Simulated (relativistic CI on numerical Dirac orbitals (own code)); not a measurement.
## Inner-shell lines of Db LXXX

Method of calculation: Dirac-Coulomb-Breit CI, separate exchange-only KLI orbitals for each configuration, QED by a radiative potential, unscaled Slater integrals (own radial code, finite nucleus).

CI space (outside the closed core 1s2 2p6 3s2 3p6): 2s2.3d8, 2s.3d8.4p. Levels of other configurations are missing.

The table holds the strongest lines. The upper levels have an inner-shell vacancy. Auger decay, open to those above the ionisation limit, is not computed, and radiative decays to configurations outside the model are missing too. Absolute energies can be off by a few tenths of a per cent, so close lines can change order. LS names give the leading component, which can be well under half, for lower levels too. Brackets number the levels in order of energy.

```tsv
λ (Å)	Upper	Lower	A (s⁻¹)	gA (s⁻¹)
0.399932	2s.3d8.4p 5D°_4 [10]	2s2.3d8 3F_4 [1]	3.37e+14	3.03e+15
0.399922	2s.3d8.4p 3G°_5 [11]	2s2.3d8 3F_4 [1]	7.20e+14	7.92e+15
0.399845	2s.3d8.4p 3D°_3 [12]	2s2.3d8 1D_2 [2]	7.17e+14	5.02e+15
0.399771	2s.3d8.4p 3P°_1 [18]	2s2.3d8 1S_0 [3]	7.19e+14	2.16e+15
0.399707	2s.3d8.4p 3H°_5 [25]	2s2.3d8 1G_4 [6]	7.24e+14	7.96e+15
0.399696	2s.3d8.4p 5G°_4 [20]	2s2.3d8 3F_3 [4]	7.00e+14	6.30e+15
0.39967	2s.3d8.4p 3D°_1 [16]	2s2.3d8 1D_2 [2]	7.16e+14	2.15e+15
0.399653	2s.3d8.4p 3F°_2 [17]	2s2.3d8 1D_2 [2]	3.97e+14	1.98e+15
0.399633	2s.3d8.4p 3F°_4 [29]	2s2.3d8 1G_4 [6]	3.59e+14	3.23e+15
0.399604	2s.3d8.4p 3G°_3 [26]	2s2.3d8 3P_2 [5]	4.80e+14	3.36e+15
0.399595	2s.3d8.4p 3D°_3 [14]	2s2.3d8 3F_4 [1]	7.24e+14	5.07e+15
0.399581	2s.3d8.4p 3P°_2 [28]	2s2.3d8 3P_2 [5]	4.98e+14	2.49e+15
0.39958	2s.3d8.4p 3D°_2 [22]	2s2.3d8 3F_3 [4]	4.03e+14	2.01e+15
0.39957	2s.3d8.4p 5G°_3 [23]	2s2.3d8 3F_3 [4]	4.68e+14	3.27e+15
0.399568	2s.3d8.4p 3G°_4 [15]	2s2.3d8 3F_4 [1]	3.77e+14	3.40e+15
0.39951	2s.3d8.4p 3H°_4 [30]	2s2.3d8 1G_4 [6]	3.51e+14	3.16e+15
0.399482	2s.3d8.4p 5G°_2 [52]	2s2.3d8 3F_2 [8]	3.67e+14	1.83e+15
0.399452	2s.3d8.4p 3G°_3 [53]	2s2.3d8 3F_2 [8]	7.21e+14	5.05e+15
0.39945	2s.3d8.4p 3G°_3 [33]	2s2.3d8 1G_4 [6]	7.00e+14	4.90e+15
0.39942	2s.3d8.4p 3P°_1 [58]	2s2.3d8 3P_0 [9]	7.21e+14	2.16e+15
0.399382	2s.3d8.4p 3D°_1 [54]	2s2.3d8 3F_2 [8]	7.20e+14	2.16e+15
0.390949	2s.3d8.4p 5F°_5 [37]	2s2.3d8 3F_4 [1]	1.81e+14	1.99e+15
0.390915	2s.3d8.4p 3F°_4 [38]	2s2.3d8 3F_4 [1]	3.08e+14	2.78e+15
0.390904	2s.3d8.4p 3D°_3 [39]	2s2.3d8 3F_4 [1]	4.58e+14	3.20e+15
0.390828	2s.3d8.4p 3P°_2 [43]	2s2.3d8 1D_2 [2]	4.34e+14	2.17e+15
0.39068	2s.3d8.4p 3F°_4 [77]	2s2.3d8 1G_4 [6]	2.08e+14	1.87e+15
0.390671	2s.3d8.4p 3G°_5 [42]	2s2.3d8 3F_4 [1]	4.10e+14	4.51e+15
0.39067	2s.3d8.4p 3D°_3 [50]	2s2.3d8 1D_2 [2]	3.38e+14	2.37e+15
0.390669	2s.3d8.4p 3G°_5 [79]	2s2.3d8 1G_4 [6]	2.31e+14	2.54e+15
0.390657	2s.3d8.4p 3G°_4 [64]	2s2.3d8 3F_3 [4]	3.72e+14	3.35e+15
0.390609	2s.3d8.4p 3F°_4 [46]	2s2.3d8 3F_4 [1]	2.37e+14	2.13e+15
0.390599	2s.3d8.4p 3H°_5 [80]	2s2.3d8 1G_4 [6]	3.51e+14	3.86e+15
0.390482	2s.3d8.4p 1G°_4 [87]	2s2.3d8 1G_4 [6]	3.15e+14	2.84e+15
0.390482	2s.3d8.4p 3F°_2 [95]	2s2.3d8 3F_2 [8]	5.79e+14	2.89e+15
0.390477	2s.3d8.4p 3G°_3 [96]	2s2.3d8 3F_2 [8]	4.90e+14	3.43e+15
```

Cost: the calculation behind this needed 0.2 s (wall time) on one thread (processor not recorded).
